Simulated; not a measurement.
The numbers below are computed, except where a source is named.
Species: the lutetium ion Lu2.9+. Configuration: [Xe] 4f14 6s(up 0.1, down 0) (fractional occupations, a model configuration). Level of theory: scalar-relativistic Kohn-Sham, SCAN, spin-polarised, spherical densities, finite nucleus; meta-GGA in the generalised Kohn-Sham scheme; Fermi nuclear charge, rms radius 5.37 fm (a radial shooting solver on a logarithmic mesh with Libxc functionals).

Normalised radial functions P(r) = r R(r), r in bohr:

```
   r/bohr * 5s down, o 5s up, + 5p up (the largest magnitude, 1.08, reaches the edge; | marks zero, & curves that meet)
  0.00111                             +&
 0.001504                             + &
 0.002023                             + &
 0.002741                             +  &
 0.003715                             +  &
 0.004995                             |+  &
 0.006769                             |+  &
 0.009101                             |+  &
  0.01233                             | + &
  0.01658                             |  &
  0.02248                             &   +
  0.03022                          &  |    +
  0.04095                       &     |     +
   0.0555                      &      |    +
  0.07462                         &   | +
   0.1011                          +  | &
    0.136                     +       |        &
   0.1843                      +      |       &
   0.2477                            &|+
   0.3358                &            |         +
   0.4514                 &           |          +
   0.6118                             +    &
   0.8292             +               |                      &
    1.115     +                       |                          &
    1.511        +                    |                  &
    2.031                +            |       &
    2.753                        +    | &
    3.701                            +&
    5.016                             &
    6.744                             &
     9.14                             &
```

5s down: eigenvalue -87.747 eV, 4 radial nodes at r = 0.0231, 0.0921, 0.240, 0.567 bohr, <r> = 1.17 bohr, 90 % of the charge inside 1.68 bohr. 5s up: eigenvalue -87.661 eV, 4 radial nodes at r = 0.0231, 0.0921, 0.240, 0.567 bohr, <r> = 1.17 bohr, 90 % of the charge inside 1.68 bohr. 5p up: eigenvalue -57.475 eV, 3 radial nodes at r = 0.0832, 0.243, 0.610 bohr, <r> = 1.37 bohr, 90 % of the charge inside 2.01 bohr.

The run behind this took 1.2 s on one thread (processor not recorded).
